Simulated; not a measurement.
Program: an electronic-structure code. Geometries: PBE0-D4/def2-TZVP. ΔE: electronic, gas phase. CBS: MP2 limit from def2 TZ/QZ plus the TZ coupled-cluster correction, frozen cores. DFT in def2-TZVPP. HSE06 is defined as in plane-wave codes. Each species was taken in one conformer, which may not be the lowest.

`[SiH3]C1=NC1` + `O[SiH2][SiH2]O` → `O[SiH2][SiH2]O[SiH3]` + `C1=NC1`  (ligand exchange at the Si–C bond)

CCSD(T)/CBS gives -0.89 eV.

Question: Another level gave -0.89 eV. Which?
A. revPBE-D4/def2-TZVPP
B. r2SCAN0-D4/def2-TZVPP
C. HSE06/def2-TZVPP
D. CAM-B3LYP-D4/def2-TZVPP

Answer: B. r2SCAN0-D4 -0.89, revPBE-D4 -0.73, CAM-B3LYP-D4 -0.94, HSE06 -0.78 eV.

Largest T1 diagnostic among the species: 0.012.

From BLYP to BHLYP (50 % exact exchange), in def2-TZVPP and without D4, ΔE moves by −0.14 eV. The D4 term adds −0.04 eV with B3LYP and −0.03 eV with PBE0; it sums over pairs of atoms, weighted by their polarisabilities, and B3LYP, whose exchange is more repulsive, gets the larger term.

B3LYP here is the variant with VWN-RPA as its local correlation; programs differ in this.

CCSD(T)/CBS has its own doubt, a few kJ/mol and more with outer-core shells, so smaller differences from it don't rank the levels.

Wall-clock times of runs on species here (6 to 13 atoms): revPBE-D4/def2-TZVPP single point (4 runs), 0.9 to 3.7 s each; PBE0-D4/def2-TZVP vibrational analysis (4 runs), 30 s to 4 min each. They ran on 2 to 4 threads of Arm Neoverse V1 or Intel Xeon 6975P-C (where recorded). Some hosts were shared with other jobs. The program was a development build.
